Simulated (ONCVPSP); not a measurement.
# aluminium (Al): excitation energies, all-electron against ONCV

aluminium (Al), optimised norm-conserving Vanderbilt (ONCV), made with ONCVPSP 4.0.1 (PBE, scalar-relativistic). Core [Ne], reference 3s2 3p1. Waves: 3s: rc 2.00 bohr, ncon 3, nbas 6, qcut 4 1/bohr, 2 projectors, debl 2.8 Ha; 3p: rc 2.95 bohr, ncon 4, nbas 7, qcut 3.2 1/bohr, 2 projectors, debl 3.7 Ha; d scattering state at 0.35 Ha: rc 2.70 bohr, ncon 4, nbas 8, qcut 3.1 1/bohr, 2 projectors, debl 1.4 Ha. Local part: polynomial inside 1.85 bohr (lpopt 4, dvloc0 -1 Ha). Core correction: polynomial model core, fcfact 0.25.

Energies are relative to the spin-unpolarised reference configuration 3s2 3p1; without spin polarisation the order of configurations can differ from experiment.

```json
{"valence configuration": "3s2 3p0", "charge": "+1", "ΔE all-electron (eV)": "5.761", "error AE − PS (meV)": "-0.6"}
{"valence configuration": "3s1 3p0", "charge": "+2", "ΔE all-electron (eV)": "24.987", "error AE − PS (meV)": "+17"}
{"valence configuration": "3s2 3p0.5", "charge": "+0.5", "ΔE all-electron (eV)": "2.086", "error AE − PS (meV)": "-0.1"}
{"valence configuration": "3s0 3p3", "charge": "0", "ΔE all-electron (eV)": "10.451", "error AE − PS (meV)": "+16"}
```

The ONCVPSP run behind this took 3.7 s on one thread (processor not recorded).
